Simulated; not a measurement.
`C[CH2][Ga]([F])[F]` + `O[SiH3]` → `[F][Ga]([F])[O][SiH3]` + `CC` at 400 K and 1 bar (ligand exchange at a Ga–C bond).

Program: an electronic-structure code. Geometries: PBE0-D4/def2-TZVP. ΔE: electronic, gas phase. CCSD(T)/CBS is the MP2 limit (def2-TZVPP, def2-QZVPP) plus CCSD(T) − MP2 in def2-TZVPP, frozen cores. This one scheme is used for every species. For Ga outer-core shells are correlated without core-valence functions, which leaves a few kJ/mol of doubt a bond. Scalar relativity is left out up to krypton. Each species was taken in one conformer, which may not be the lowest.

```csv
species,CCSD(T)/CBS energy (Eh),H − E (kJ/mol),S (J/(mol·K))
`C[CH2][Ga]([F])[F]`,-2202.73789,214.9,399.9
`O[SiH3]`,-366.69042,120.0,276.4
`[F][Ga]([F])[O][SiH3]`,-2489.72997,123.0,421.6
`CC`,-79.71954,213.5,244.3
```

H − E and S are ideal-gas, rigid-rotor, harmonic terms from PBE0-D4/def2-TZVP, for one conformer and one mirror image of each species. 1 Eh = 2625.50 kJ/mol, R = 8.31446 J/(mol·K).

By hand: ΔE, ΔH, ΔS and ΔG.

ΔE = (-2489.72997) + (-79.71954) − (-2202.73789) − (-366.69042) = -0.02120 Eh = -55.7 kJ/mol. Δ(H − E) = 123.0 + 213.5 − 214.9 − 120.0 = 1.6, so ΔH = -54.1 kJ/mol. ΔS = 421.6 + 244.3 − 399.9 − 276.4 = -10.4 J/(mol·K). ΔG = -54.1 − 400 × (-10.4)/1000 = -49.9 kJ/mol.

By hand: the equilibrium constant, and the temperature at which ΔG would vanish if ΔH and ΔS stayed fixed.

log₁₀ K = −ΔG/(RT ln 10) = 6.5. ΔG = 0 at ΔH/ΔS = 5202 K, far beyond where these terms or the molecules hold.

The number of gas molecules stays the same, so ΔS is small and ΔH decides. A doubt of 5 kJ/mol in ΔE shifts log₁₀ K by 0.7 here. Other conformers and mirror images would add mixing entropy, several J/(mol·K) or more a flexible species. Modes under 60 cm⁻¹, often nearly free rotors, make the harmonic entropy too high. These are equilibria of isolated gas molecules and say nothing of rates. Largest T1 diagnostic: 0.014 (customary marks: 0.02 for closed shells, 0.045 for open ones).

Wall times of runs on species here (6 to 10 atoms): PBE0-D4/def2-TZVPP single point (4 runs), 0.65 to 3.1 s each on 2 to 4 threads; MP2/def2-QZVPP single point (3 runs), 4.3 to 25 s each on 2 to 4 threads; PBE0-D4/def2-TZVP relaxation (4 runs), 2.7 to 52 s each on 2 to 4 threads; PBE0-D4/def2-TZVP vibrational analysis (4 runs), 20 s to 2.6 min each on 2 to 4 threads; CCSD(T)/def2-TZVPP single point (4 runs), 5.5 s to 3.9 min each on 2 to 4 threads; CCSD(T)/def2-QZVPP single point, 4.8 min on 2 threads. They ran on Arm Neoverse V1 or Arm Neoverse V2 (where recorded). Some hosts were shared, and the program was a development build.
